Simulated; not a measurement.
The numbers below are computed, except where a source is named.
All-electron atom: Rb3+ in [Ar] 3d10 4s2 4p4. Level of theory: Dirac Kohn-Sham, PBE, spin-unpolarised, spherical densities, finite nucleus; open shells fill j = l - 1/2 first; Fermi nuclear charge, rms radius 4.2036 fm (a radial shooting solver on a logarithmic mesh with Libxc functionals).

Normalised radial functions P(r) = r R(r) (large component), r in bohr:

| r | 3p1/2 | 4p3/2 | 4d5/2 |
|---|---|---|---|
| 0.001552 | 0.0031 | 0.0005 | 0.0000 |
| 0.002037 | 0.0046 | 0.0008 | 0.0000 |
| 0.002674 | 0.0070 | 0.0014 | 0.0000 |
| 0.003538 | 0.0109 | 0.0025 | 0.0000 |
| 0.004644 | 0.0169 | 0.0041 | 0.0000 |
| 0.006096 | 0.0264 | 0.0069 | 0.0001 |
| 0.008001 | 0.0414 | 0.0114 | 0.0001 |
| 0.0105 | 0.0649 | 0.0186 | 0.0003 |
| 0.01379 | 0.1011 | 0.0300 | 0.0006 |
| 0.01824 | 0.1572 | 0.0481 | 0.0012 |
| 0.02394 | 0.2366 | 0.0741 | 0.0026 |
| 0.03143 | 0.3456 | 0.1105 | 0.0054 |
| 0.04125 | 0.4839 | 0.1573 | 0.0108 |
| 0.05414 | 0.6385 | 0.2104 | 0.0211 |
| 0.07107 | 0.7742 | 0.2581 | 0.0395 |
| 0.09328 | 0.8268 | 0.2777 | 0.0702 |
| 0.1234 | 0.7028 | 0.2359 | 0.1187 |
| 0.162 | 0.3368 | 0.1086 | 0.1820 |
| 0.2126 | -0.2586 | -0.0986 | 0.2520 |
| 0.2791 | -0.9304 | -0.3218 | 0.3063 |
| 0.3664 | -1.4161 | -0.4436 | 0.3113 |
| 0.4809 | -1.4977 | -0.3513 | 0.2349 |
| 0.6363 | -1.1670 | -0.0133 | 0.0594 |
| 0.8351 | -0.6780 | 0.4311 | -0.1842 |
| 1.096 | -0.2827 | 0.7892 | -0.4475 |
| 1.439 | -0.0794 | 0.8947 | -0.6537 |
| 1.889 | -0.0135 | 0.7201 | -0.7215 |
| 2.479 | -0.0012 | 0.4139 | -0.6241 |
| 3.28 | 0.0000 | 0.1581 | -0.4096 |
| 4.305 | 0.0000 | 0.0381 | -0.1922 |
| 5.651 | 0.0000 | 0.0050 | -0.0583 |
| 7.418 | 0.0000 | 0.0003 | -0.0102 |

3p1/2: eigenvalue -266.40 eV, 1 radial node at r = 0.191 bohr, <r> = 0.511 bohr, 90 % of the charge inside 0.778 bohr. 4p3/2: eigenvalue -46.323 eV, 2 radial nodes at r = 0.189, 0.642 bohr, <r> = 1.58 bohr, 90 % of the charge inside 2.34 bohr. 4d5/2 (empty): eigenvalue -23.346 eV, 1 radial node at r = 0.684 bohr, <r> = 2.21 bohr, 90 % of the charge inside 3.36 bohr.

Time and hardware: the calculation behind this took 0.15 s of wall time on one thread (processor not recorded).
